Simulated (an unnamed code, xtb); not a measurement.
One start, two levels: [SnF4]+ (intended: bonds F1–Sn2, Sn2–F3, Sn2–F4, Sn2–F5), positions of F1 and Sn2 exchanged.

```xyz
5

F      0.0022     0.0018     0.0003
Sn     1.2325    -1.4540    -0.2319
F     -1.4156    -0.5370     1.1749
F      0.9202     1.5050     0.7537
F     -0.7392     0.4842    -1.6969
```
Charge +1, spin multiplicity 2.

With GFN2-xTB as run in xtb the first stationary point (minimum of the loosely bound pieces) lies 366.2 kJ/mol below the start; it ends as a complex of F2Sn + F2 (closest contact F1···Sn2 3.0 Å, total charge +1); point group C2v.

What does PBE0/def2-TZVP with def2 ECPs, unrestricted in the unnamed code give from the same start?

A different structure: the first stationary point (minimum) lies 147.5 kJ/mol below the start; it ends as a complex of F3Sn + F (closest contact Sn2···F4 2.8 Å, total charge +1); point group C1.
Bond lengths (Å): F1–Sn2 2.180, Sn2–F3 2.181, Sn2–F5 2.142; angles (°): F1–Sn2–F3 53.3, F1–Sn2–F5 53.5, F3–Sn2–F5 80.2; closest contact between the pieces: Sn2···F4 2.82. Spin–orbit coupling is left out, which matters for heavy atoms. Which piece holds the charge and spin is not read from the run.
GFN2-xTB: Distances between the pieces and their soft modes are only loosely converged.
GFN2-xTB: This xTB method has no spin polarisation; the multiplicity only sets the occupations.
PBE0: Another start of this set ends 442.1 kJ/mol lower at this level (the intended structure, bonds F1–Sn2, Sn2–F3, Sn2–F4, Sn2–F5; C2v).
PBE0: <S²> is 1.77 against 0.75 for a pure state, so the energy is that of a mixture of spin states. Bonds are judged by distance (1.2 times the sum of covalent radii, 1.32 for bridging hydrogen, 1.5 where pieces are held stiffly; atoms across a flat four-ring of two O, N, S or halogen bridges, and doubly bridged s-block atoms, are not joined).
